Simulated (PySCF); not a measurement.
C₆H₁₃, charge +1, singlet, at a GFN2-xTB geometry (a state made from the parent by changing its charge).

Input for PySCF:
```python
from pyscf import gto, scf, mp

mol = gto.M(
    atom='''
C    -2.94927901    0.26420603   -0.04407592
C    -1.71896567   -0.55657957   -0.41039254
C    -0.44462500   -0.04835749    0.00612175
C     0.72860557   -0.83729902    0.22493308
C     2.10030586   -0.22342099   -0.13200974
C     2.29487662    1.21418713    0.32233409
H    -3.15390196    0.16907799    1.01963996
H    -2.81384841    1.31732401   -0.27534581
H    -3.81794084   -0.09758623   -0.58543955
H    -1.84522700   -1.62507805   -0.20465902
H    -1.60809313   -0.50184246   -1.51500375
H    -0.36408382    1.02370447    0.17065270
H     0.72888414   -0.89740958    1.33245024
H     0.63450917   -1.86328353   -0.14143623
H     2.21079635   -0.28546585   -1.21649530
H     2.87125251   -0.85353746    0.31102804
H     1.66784948    1.90709255   -0.23283176
H     2.09655113    1.32644675    1.38563261
H     3.32774218    1.50414099    0.15034367
''',
    basis='def2-svp',
    charge=1,
    verbose=4,
)

mf = scf.RHF(mol)
mf.kernel()

pt = mp.MP2(mf, frozen=6)
pt.kernel()
print('E(MP2) = %.10f' % pt.e_tot)
```

### Question
What does this run give for the SCF-reference HOMO-LUMO gap, SCF-reference HOMO energy, number of basis functions, nuclear repulsion energy, SCF-reference Mulliken (on the basis functions themselves) charges in atom order, MP2 correlation energy?

### Answer

```yaml
SCF-reference HOMO-LUMO gap: 13.04 eV
SCF-reference HOMO energy: -17.55 eV
number_of_basis_functions: 149
nuclear_repulsion_energy: 239.6368 Eh
SCF-reference Mulliken (on the basis functions themselves) charges in atom order: C1 -0.05, C2 -0.18, C3 0.19, C4 -0.14, C5 -0.10, C6 -0.08, H7 0.08, H8 0.07, H9 0.10, H10 0.13, H11 0.16, H12 0.15, H13 0.16, H14 0.12, H15 0.08, H16 0.09, H17 0.04, H18 0.05, H19 0.09
MP2 correlation energy: -0.8293 Eh
```
